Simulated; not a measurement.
Compare A (`CC([SiH3])CCl`) with its isomer B (`CCC[SiH2]Cl`).

Program: an electronic-structure code. Geometries: PBE0-D4/def2-TZVP. ΔE: electronic, gas phase. CBS: MP2 limit from def2 TZ/QZ plus the TZ coupled-cluster correction, frozen cores. DFT in def2-TZVPP. B3LYP here is the variant with VWN-RPA as its local correlation; programs differ in this. Each species was taken in one conformer, which may not be the lowest.

Question: Which isomer does CCSD(T)/CBS put lower? Give the gap. (Estimate.)

Answer: Computed: B, by 38.6 kcal/mol.

Question: Give E(B) − E(A) in kcal/mol with r2SCAN-D4, PBE-D4, B3LYP-D4, ωB97M-V, B2PLYP, PBE0-D4, CCSD/def2-TZVPP. (An estimate is asked.)

Answer: Computed: r2SCAN-D4 -39.0, PBE-D4 -36.8, B3LYP-D4 -38.0, ωB97M-V -38.8, B2PLYP -39.0, PBE0-D4 -38.3, CCSD/def2-TZVPP -38.8. None reverses the order clearly.

Largest T1 diagnostic: 0.010.

In def2-TZVPP, CCSD(T) changes the Hartree–Fock value by +3.5 kcal/mol (the triples alone add +0.8 kcal/mol) and MP2 changes it by +2.5 kcal/mol. From PBE to PBE0 (25 % exact exchange), in def2-TZVPP and without D4, E(B) − E(A) moves by −1.4 kcal/mol.

Wall-clock times of runs on species here (14 atoms): PBE-D4/def2-TZVPP single point (2 runs), 3 to 3.5 s each; CCSD(T)/def2-TZVPP single point (2 runs), 11 to 13 min each. They ran on 4 threads of Arm Neoverse V1 or Arm Neoverse V2. The hosts were shared, so the times are rough. The program was a development build.
